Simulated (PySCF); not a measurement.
Excitation energy of Fr by level of theory

Fr [Rn] 7s1 (2S) → Fr [Rn] 6d1 (2D), as a difference of total energies. All numbers are calculated (PySCF 2.14, scalar relativity by spin-free X2C-1e, in aug-cc-pVDZ-X2C (9s8p6d1f, 70 functions)). The calculations carry no spin-orbit coupling.

| method | excitation energy (eV) |
| --- | --- |
| UHF | 1.854 |
| LDA | 1.836 |
| PBE | 1.695 |
| PBE0 | 1.740 |
| r2SCAN | 1.712 |
| TPSSh | 1.631 |
| MN15 | 1.922 |
| r2SCAN0 | 1.788 |

A first-order spin-orbit estimate (lowest level to lowest level, LS coupling) adds -0.019 eV.
